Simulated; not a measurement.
Reactions of ClFH3OScSi, SMILES `[F][Sc]([Cl])[O][SiH3]`.

Isolated molecules relaxed with PBE0-D4/def2-TZVP; ΔE leaves out vibrations. CBS: MP2 limit from def2 TZ/QZ plus the TZ coupled-cluster correction, frozen cores. This one scheme is used for every species. Functionals use def2-TZVPP. For Ga, Sc outer-core shells are correlated without core-valence functions, which leaves a few kJ/mol of doubt a bond. Scalar relativity is left out up to krypton. Each species was taken in one conformer, which may not be the lowest.

```tsv
reaction	PBE-D4 (kcal/mol)	MP2/CBS(def2) (kcal/mol)
`[F][Sc]([Cl])[O][SiH3]` + `[OH][Ga]([OH])[Cl]` → `[OH][Ga]([Cl])[O][SiH3]` + `[OH][Sc]([F])[Cl]`	2.8	2.8
`[F][Sc]([Cl])[O][SiH3]` + `F[SiH2][SiH3]` → `F[SiH]([SiH3])[SiH3]` + `[OH][Sc]([F])[Cl]`	19.4	28.3
`[F][Sc]([Cl])[O][SiH3]` + `O[Si]O[SiH3]` → `[SiH3]O[Si]O[SiH3]` + `[OH][Sc]([F])[Cl]`	3.4	3.7
`[F][Sc]([Cl])[O][SiH3]` + HCl → `[F][Sc]([Cl])[Cl]` + `O[SiH3]`	-3.5	-1.9
`[F][Sc]([Cl])[O][SiH3]` + H–F → `[F][Sc]([F])[O][SiH3]` + HCl	-2.9	0.4
`[F][Sc]([Cl])[O][SiH3]` + `CNC` → `C[N](C)[Sc]([F])[O][SiH3]` + HCl	24.3	25.6
`[F][Sc]([Cl])[O][SiH3]` + `O[SiH3]` → `[SiH3][O][Sc]([Cl])[O][SiH3]` + H–F	7.7	3.0
`[F][Sc]([Cl])[O][SiH3]` + `O[SiH](O)[SiH3]` → `O[SiH]([SiH3])O[SiH3]` + `[OH][Sc]([F])[Cl]`	1.7	2.1
```

(1) Give the CCSD(T)/CBS values in the same order. (Estimate.)

Largest T1 diagnostic: 0.016, for `[F][Sc]([F])[O][SiH3]`.

Results:

(1) The program gave: 2.9, 26.7, 3.8, -1.7, -0.2, 25.6, 3.4, 2.2 kcal/mol.

Wall times of runs on species here (2 to 16 atoms): PBE-D4/def2-TZVPP single point (18 runs), 0.2 to 20 s each on 2 to 4 threads, plus one NVIDIA H100 GPU for 2 of the runs; PBE0-D4/def2-TZVP vibrational analysis (17 runs), 1.2 s to 4.3 min each on 2 to 4 threads, plus one NVIDIA H100 GPU for 5 of the runs. They ran on various AMD EPYC, Arm Neoverse and Intel Xeon processors (where recorded). Some hosts and some GPUs were shared, and the program was a development build.
